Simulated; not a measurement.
Reactions of C₂HBF₂, SMILES `C#CB(F)F`.

Isolated molecules relaxed with PBE0-D4/def2-TZVP; ΔE leaves out vibrations. CBS: MP2 limit from def2 TZ/QZ plus the TZ coupled-cluster correction, frozen cores. This one scheme is used for every species. One conformer a species, not always the lowest.

Order these by ΔE at CCSD(T)/CBS, lowest first. (Best estimate.)
A. `C#CB(F)F` + HCl → `FB(F)Cl` + `C#C`
B. `C#CB(F)F` + `CCO` → `CCOB(F)F` + `C#C`
C. `C#CB(F)F` + CH₃SH → `CSB(F)F` + `C#C`
D. `C#CB(F)F` + `NCN` → `C#CNCN` + `FBF`
E. `C#CB(F)F` + `F[SiH](F)F` → `C#C[Si](F)(F)F` + `FBF`

B (-0.98 eV), A (-0.35 eV), C (-0.26 eV), E (-0.01 eV), D (+0.89 eV).

Largest T1 diagnostic: 0.014, for `C#CB(F)F`.

Wall-clock times of runs on species here: PBE0-D4/def2-TZVP vibrational analysis (12 runs), 1.5 s to 4.2 min each. They ran on 2 to 4 threads of various AMD EPYC, Arm Neoverse and Intel Xeon processors (where recorded), plus one NVIDIA H100 GPU for one of the runs. Some shared hosts and GPUs; development build.
